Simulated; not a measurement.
Values are calculated unless marked as measured or tabulated.
Co4+, configuration [Ar] 3d5. Level of theory: Dirac Kohn-Sham, PBE, spin-unpolarised, spherical densities, finite nucleus; open shells fill j = l - 1/2 first; Fermi nuclear charge, rms radius 3.7875 fm (a radial shooting solver on a logarithmic mesh with Libxc functionals).

Spin-orbit splittings of the eigenvalues, e(l+1/2) - e(l-1/2), with zeta = 2 splitting/(2l+1) and mean radii in bohr:

\begin{tabular}{lrrrrr}
shell & occ. & splitting (eV) & zeta (eV) & <r> j=l-1/2 & <r> j=l+1/2 \\ \hline
2p & 6 & 14.82 & 9.878 & 0.2228 & 0.2259 \\
3p & 6 & 1.956 & 1.304 & 0.7860 & 0.7945 \\
3d & 5 & 0.2448 & 0.09792 & 0.8772 & 0.8803 \\
\end{tabular}

The run behind this took 0.07 s (wall time) on one thread (processor not recorded).
